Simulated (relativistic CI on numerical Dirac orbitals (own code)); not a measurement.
**Fl14+: computed level list**

Calculated at this level of theory: Dirac-Coulomb-Breit CI, KLI orbitals optimised for each configuration, QED by a radiative potential, unscaled Slater integrals (own radial code, finite nucleus).

CI space (outside the closed core [Xe] 4f14 5d10): 5f¹⁴6s²6p⁶, 5f¹⁴6s²6p⁵6d, 5f¹⁴6s²6p⁵6f, 5f¹⁴6s6p⁶6d, 5f¹³6s²6p⁶6d, 5f¹⁴6s²6p⁵7s, 5f¹³6s²6p⁶5g, 5f¹⁴6s²6p⁵6g, 5f¹³6s²6p⁶7s, 5f¹⁴6s6p⁶6f, 5f¹⁴6s²6p⁵7p. Double excitations out of closed p, d and f shells are left out; levels of such configurations are missing from the list, as are those of other unlisted configurations, and high levels can miss mixing partners.

| No. | Configuration | Term | J | E (eV) | % | jj configuration (%) |
| --- | --- | --- | --- | --- | --- | --- |
| 1 | 5f¹⁴6s²6p⁶ | ¹S | 0 | 0.000 | 100 | closed (100) |
| 2 | 5f¹⁴6s²6p⁵6d | ³P° | 0 | 54.707 | 100 | 6p3/2^3 6d3/2 (100) |
| 3 | 5f¹⁴6s²6p⁵6d | ³P° | 1 | 56.525 | 74 | 6p3/2^3 6d3/2 (92) |
| 4 | 5f¹⁴6s²6p⁵6d | ³F° | 3 | 57.868 | 56 | 6p3/2^3 6d3/2 (100) |
| 5 | 5f¹⁴6s²6p⁵6d | ³D° | 2 | 58.370 | 55 | 6p3/2^3 6d3/2 (99) |
| 6 | 5f¹⁴6s²6p⁵6d | ³F° | 4 | 63.317 | 100 | 6p3/2^3 6d5/2 (100) |
| 7 | 5f¹⁴6s²6p⁵6d | ¹D° | 2 | 64.267 | 50 | 6p3/2^3 6d5/2 (98) |
| 8 | 5f¹⁴6s²6p⁵6d | ³D° | 3 | 66.353 | 68 | 6p3/2^3 6d5/2 (100) |
| 9 | 5f¹⁴6s²6p⁵6d | ¹P° | 1 | 71.602 | 56 | 6p3/2^3 6d5/2 (89) |
| 10 | 5f¹⁴6s²6p⁵7s | ³P° | 2 | 89.832 | 99 | 6p3/2^3 7s (99) |
| 11 | 5f¹⁴6s²6p⁵7s | ¹P° | 1 | 91.263 | 65 | 6p3/2^3 7s (99) |
| 12 | 5f¹³6s²6p⁶6d | ³P° | 2 | 100.589 | 69 | 5f7/2^7 6d3/2 (97) |
| 13 | 5f¹³6s²6p⁶6d | ³H° | 5 | 101.630 | 51 | 5f7/2^7 6d3/2 (100) |
| 14 | 5f¹³6s²6p⁶6d | ³F° | 3 | 102.581 | 42 | 5f7/2^7 6d3/2 (100) |
| 15 | 5f¹³6s²6p⁶6d | ³G° | 4 | 103.085 | 44 | 5f7/2^7 6d3/2 (99) |
| 16 | 5f¹⁴6s²6p⁵7p | ³P | 1 | 108.001 | 49 | 6p3/2^3 7p1/2 (100) |
| 17 | 5f¹³6s²6p⁶6d | ³P° | 1 | 108.036 | 65 | 5f7/2^7 6d5/2 (51) |
| 18 | 5f¹³6s²6p⁶6d | ³H° | 6 | 108.327 | 100 | 5f7/2^7 6d5/2 (100) |
| 19 | 5f¹⁴6s²6p⁵7p | ³D | 2 | 108.337 | 50 | 6p3/2^3 7p1/2 (100) |
| 20 | 5f¹³6s²6p⁶6d | ¹D° | 2 | 108.655 | 30 | 5f7/2^7 6d5/2 (90) |
| 21 | 5f¹³6s²6p⁶6d | ³H° | 4 | 108.765 | 84 | 5f5/2^5 5f7/2^8 6d3/2 (91) |
| 22 | 5f¹³6s²6p⁶6d | ¹D° | 2 | 109.515 | 57 | 5f5/2^5 5f7/2^8 6d3/2 (91) |
| 23 | 5f¹³6s²6p⁶6d | ³D° | 3 | 109.876 | 50 | 5f7/2^7 6d5/2 (93) |
| 24 | 5f¹³6s²6p⁶6d | ³F° | 4 | 110.007 | 53 | 5f7/2^7 6d5/2 (92) |
| 25 | 5f¹³6s²6p⁶6d | ³G° | 5 | 110.236 | 83 | 5f7/2^7 6d5/2 (99) |
| 26 | 5f¹³6s²6p⁶6d | ³G° | 3 | 110.825 | 55 | 5f5/2^5 5f7/2^8 6d3/2 (94) |
| 27 | 5f¹³6s²6p⁶6d | ¹P° | 1 | 111.978 | 88 | 5f5/2^5 5f7/2^8 6d3/2 (51) |
| 28 | 5f¹³6s²6p⁶6d | ³P° | 0 | 114.252 | 100 | 5f5/2^5 5f7/2^8 6d5/2 (100) |
| 29 | 5f¹³6s²6p⁶6d | ³D° | 1 | 115.596 | 59 | 5f5/2^5 5f7/2^8 6d5/2 (95) |
| 30 | 5f¹³6s²6p⁶6d | ³H° | 5 | 116.133 | 49 | 5f5/2^5 5f7/2^8 6d5/2 (100) |
| 31 | 5f¹³6s²6p⁶6d | ³D° | 2 | 116.383 | 49 | 5f5/2^5 5f7/2^8 6d5/2 (94) |
| 32 | 5f¹³6s²6p⁶6d | ³F° | 3 | 117.241 | 47 | 5f5/2^5 5f7/2^8 6d5/2 (99) |
| 33 | 5f¹³6s²6p⁶6d | ³G° | 4 | 117.612 | 53 | 5f5/2^5 5f7/2^8 6d5/2 (99) |
| 34 | 5f¹⁴6s²6p⁵6d | ³F° | 2 | 120.052 | 68 | 6p1/2 6p3/2^4 6d3/2 (94) |
| 35 | 5f¹⁴6s²6p⁵6d | ³D° | 1 | 124.517 | 41 | 6p1/2 6p3/2^4 6d3/2 (92) |
| 36 | 5f¹⁴6s²6p⁵6d | ³P° | 2 | 127.051 | 45 | 6p1/2 6p3/2^4 6d5/2 (99) |
| 37 | 5f¹⁴6s²6p⁵6f | ³D | 1 | 127.561 | 93 | 6p3/2^3 6f5/2 (93) |
| 38 | 5f¹⁴6s²6p⁵6d | ³F° | 3 | 127.684 | 42 | 6p1/2 6p3/2^4 6d5/2 (99) |
| 39 | 5f¹⁴6s²6p⁵7p | ³D | 3 | 128.410 | 93 | 6p3/2^3 7p3/2 (93) |
| 40 | 5f¹⁴6s²6p⁵7p | ¹P | 1 | 128.665 | 54 | 6p3/2^3 7p3/2 (94) |
| 41 | 5f¹⁴6s²6p⁵6f | ³D | 2 | 128.949 | 74 | 6p3/2^3 6f5/2 (70) |
| 42 | 5f¹⁴6s²6p⁵6f | ³G | 4 | 129.550 | 55 | 6p3/2^3 6f5/2 (100) |
| 43 | 5f¹⁴6s²6p⁵7p | ³P | 2 | 129.676 | 65 | 6p3/2^3 7p3/2 (96) |
| 44 | 5f¹⁴6s²6p⁵6f | ³G | 5 | 130.095 | 100 | 6p3/2^3 6f7/2 (100) |
| 45 | 5f¹⁴6s²6p⁵6f | ³F | 3 | 130.454 | 59 | 6p3/2^3 6f5/2 (82) |
| 46 | 5f¹⁴6s²6p⁵6f | ¹F | 3 | 131.066 | 60 | 6p3/2^3 6f7/2 (80) |
| 47 | 5f¹⁴6s²6p⁵7p | ¹S | 0 | 131.644 | 63 | 6p3/2^3 7p3/2 (100) |
| 48 | 5f¹⁴6s²6p⁵6f | ³F | 4 | 131.951 | 70 | 6p3/2^3 6f7/2 (100) |
| 49 | 5f¹⁴6s²6p⁵6f | ¹D | 2 | 132.630 | 63 | 6p3/2^3 6f7/2 (71) |
| 50 | 5f¹³6s²6p⁶7s | ³F° | 4 | 135.575 | 100 | 5f7/2^7 7s (100) |
| 51 | 5f¹³6s²6p⁶7s | ¹F° | 3 | 135.782 | 55 | 5f7/2^7 7s (100) |
| 52 | 5f¹³6s²6p⁶7s | ³F° | 2 | 142.978 | 100 | 5f5/2^5 5f7/2^8 7s (100) |
| 53 | 5f¹³6s²6p⁶7s | ³F° | 3 | 143.150 | 55 | 5f5/2^5 5f7/2^8 7s (100) |
| 54 | 5f¹⁴6s²6p⁵7s | ³P° | 0 | 153.102 | 100 | 6p1/2 6p3/2^4 7s (100) |
| 55 | 5f¹⁴6s²6p⁵7s | ³P° | 1 | 153.445 | 66 | 6p1/2 6p3/2^4 7s (100) |
| 56 | 5f¹⁴6s6p⁶6d | ³D | 1 | 168.793 | 83 | 6s 6d3/2 (83) |
| 57 | 5f¹⁴6s6p⁶6d | ³D | 2 | 169.710 | 72 | 6s 6d3/2 (96) |
| 58 | 5f¹⁴6s²6p⁵7p | ³D | 1 | 171.801 | 62 | 6p1/2 6p3/2^4 7p1/2 (84) |
| 59 | 5f¹⁴6s²6p⁵7p | ³P | 0 | 173.604 | 63 | 6p1/2 6p3/2^4 7p1/2 (100) |
| 60 | 5f¹⁴6s6p⁶6d | ³D | 3 | 175.357 | 96 | 6s 6d5/2 (96) |
| 61 | 5f¹⁴6s6p⁶6d | ¹D | 2 | 177.791 | 74 | 6s 6d5/2 (97) |
| 62 | 5f¹³6s²6p⁶5g | ³P° | 0 | 178.590 | 100 | 5f7/2^7 5g7/2 (100) |
| 63 | 5f¹³6s²6p⁶5g | ³P° | 1 | 179.384 | 87 | 5f7/2^7 5g7/2 (83) |
| 64 | 5f¹³6s²6p⁶5g | ³P° | 2 | 180.539 | 59 | 5f7/2^7 5g9/2 (66) |
| 65 | 5f¹³6s²6p⁶5g | ³K° | 8 | 181.413 | 100 | 5f7/2^7 5g9/2 (100) |
| 66 | 5f¹³6s²6p⁶5g | ³K° | 7 | 181.768 | 57 | 5f7/2^7 5g7/2 (98) |
| 67 | 5f¹³6s²6p⁶5g | ³F° | 2 | 182.372 | 43 | 5f7/2^7 5g7/2 (69) |
| 68 | 5f¹³6s²6p⁶5g | ³D° | 3 | 182.579 | 48 | 5f7/2^7 5g7/2 (68) |
| 69 | 5f¹³6s²6p⁶5g | ³F° | 4 | 183.306 | 72 | 5f7/2^7 5g9/2 (73) |
| 70 | 5f¹³6s²6p⁶5g | ³I° | 6 | 184.107 | 44 | 5f7/2^7 5g7/2 (94) |

Energies count from the lowest computed level; ° marks odd parity. Filled j subshells are mostly left out of the jj labels.

The mean weight of the leading LS term, summed over parents, in these 70 levels is 68 %, and that of the leading jj configuration (from the same eigenvectors) 93 %, so jj coupling describes them better and the LS labels are nominal.

At this charge energies of transitions that change n are usually good to better than 1 %, and those within a shell (Δn = 0) to a few per cent. Levels and lines within the n = 5 or 6 shells can be off by up to 10 % or somewhat more, and those that change n by about 2 %, since core polarisation is missing.

LS names give the leading component of a level, which can be under half, so a name can repeat, a term be missing and a line seem to break the LS rules.

The run behind this took 1.3 s of wall time on one thread of Arm Neoverse V2. The host was shared with other jobs.
